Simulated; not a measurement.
`C#CBO` + H–F → `C#CBF` + H₂O at 298.15 K and 1 bar (ligand exchange at a B–O bond).

Program: an electronic-structure code. Geometries: PBE0-D4/def2-TZVP. ΔE: electronic, gas phase. CBS: MP2 limit from def2 TZ/QZ plus the TZ coupled-cluster correction, frozen cores. This one scheme is used for every species. Each species was taken in one conformer, which may not be the lowest.

| species | CCSD(T)/CBS energy (Eh) | H − E (kJ/mol) | S (J/(mol·K)) |
| --- | --- | --- | --- |
| `C#CBO` | -177.86821 | 137.8 | 281.6 |
| H–F | -100.39570 | 33.5 | 173.6 |
| `C#CBF` | -201.88373 | 103.9 | 279.8 |
| H₂O | -76.37941 | 66.4 | 188.7 |

H − E and S are ideal-gas, rigid-rotor, harmonic terms from PBE0-D4/def2-TZVP, for one conformer and one mirror image of each species. 1 Eh = 2625.50 kJ/mol, R = 8.31446 J/(mol·K).

**Question.** By hand: ΔE, ΔH, ΔS and ΔG.

**Answer.** ΔE = (-201.88373) + (-76.37941) − (-177.86821) − (-100.39570) = 0.00077 Eh = 2.0 kJ/mol. Δ(H − E) = 103.9 + 66.4 − 137.8 − 33.5 = -1.0, so ΔH = 1.0 kJ/mol. ΔS = 279.8 + 188.7 − 281.6 − 173.6 = 13.3 J/(mol·K). ΔG = 1.0 − 298.15 × (13.3)/1000 = -3.0 kJ/mol.

**Question.** By hand: the equilibrium constant, and the temperature at which ΔG would vanish if ΔH and ΔS stayed fixed.

**Answer.** log₁₀ K = −ΔG/(RT ln 10) = 0.5. ΔG = 0 at ΔH/ΔS = 75 K, though so small a ΔH makes that figure unsure.

TΔS isn't small against ΔH here. The sign of ΔG lies within the doubt. A doubt of 5 kJ/mol in ΔE shifts log₁₀ K by 0.9 here. Other conformers and mirror images would add mixing entropy, several J/(mol·K) or more a flexible species. These are equilibria of isolated gas molecules and say nothing of rates. Largest T1 diagnostic: 0.015 (customary marks: 0.02 for closed shells, 0.045 for open ones).

Wall times of runs on species here (2 to 7 atoms): PBE0-D4/def2-TZVP relaxation (4 runs), 0.76 to 14 s each; PBE0-D4/def2-TZVP vibrational analysis (4 runs), 0.8 to 57 s each. They ran on 2 threads of Arm Neoverse V2 (where recorded). Some hosts were shared, so the times are rough. The program was a development build.
